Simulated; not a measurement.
Reactions of CH₈O₂Si₂ (`C[SiH2][SiH](O)O`).

Computed with an electronic-structure code on PBE0-D4/def2-TZVP structures; ΔE is electronic, products minus reactants. CCSD(T)/CBS is the MP2 limit (def2-TZVPP, def2-QZVPP) plus CCSD(T) − MP2 in def2-TZVPP, frozen cores. This one scheme is used for every species. Functionals use def2-TZVPP. def2 core potentials past Kr. For Sn outer-core shells are correlated without core-valence functions, which leaves a few kJ/mol of doubt a bond. One conformer a species, not always the lowest.

```csv
reaction,CCSD/CBS(def2) (kJ/mol),PBE-D4 (kJ/mol),HF/CBS(def2) (kJ/mol),r2SCAN-D4 (kJ/mol)
`C[SiH2][SiH](O)O` + `SS` → `C[SiH2]SS` + `O[SiH2]O`,-81,-69,-84,-79
`C[SiH2][SiH](O)O` + CH₃SH → `CS[SiH](O)O` + `C[SiH3]`,-85,-76,-90,-87
`C[SiH2][SiH](O)O` + `C#C[SiH3]` → `O[SiH](O)C#C[SiH3]` + `C[SiH3]`,-60,-48,-74,-61
`C[SiH2][SiH](O)O` + `C[NH][SnH2][OH]` → `C[NH][SnH2][O]C` + `O[SiH](O)[SiH3]`,94,92,82,93
`C[SiH2][SiH](O)O` + `O[SiH2]S` → `O[SiH2]S[SiH](O)O` + `C[SiH3]`,-95,-88,-94,-99
`C[SiH2][SiH](O)O` + HCl → `C[SiH2]Cl` + `O[SiH2]O`,-121,-100,-141,-116
`C[SiH2][SiH](O)O` + `O[SiH](O)S` → `O[SiH](O)S[SiH](O)O` + `C[SiH3]`,-100,-95,-99,-106
`C[SiH2][SiH](O)O` + `CBS` → `CBS[SiH2]C` + `O[SiH2]O`,-74,-60,-79,-70
`C[SiH2][SiH](O)O` + `N[SiH](O)Cl` → `O[SiH](O)N[SiH](O)Cl` + `C[SiH3]`,-106,-86,-116,-103
`C[SiH2][SiH](O)O` + `C=C(F)F` → `C[SiH2]C=C(F)F` + `O[SiH2]O`,-28,-14,-35,-25
```

Question: Give the CCSD(T)/CBS values in the same order. (Estimate.)

Answer: the program gave: -82, -86, -60, 94, -97, -118, -103, -75, -105, -28 kJ/mol.

Largest T1 diagnostic: 0.013, for `C[NH][SnH2][OH]`.

Wall-clock times of runs on species here (2 to 14 atoms): PBE-D4/def2-TZVPP single point (24 runs), 0.25 to 4.8 s each on 2 to 4 threads, plus one NVIDIA H100 GPU for 6 of the runs; PBE0-D4/def2-TZVP vibrational analysis (16 runs), 1.5 s to 4.5 min each on 2 to 4 threads, plus one NVIDIA H100 GPU for 2 of the runs. They ran on various AMD EPYC, Arm Neoverse and Intel Xeon processors (where recorded). Some hosts and some GPUs were shared with other jobs. The program was a development build.
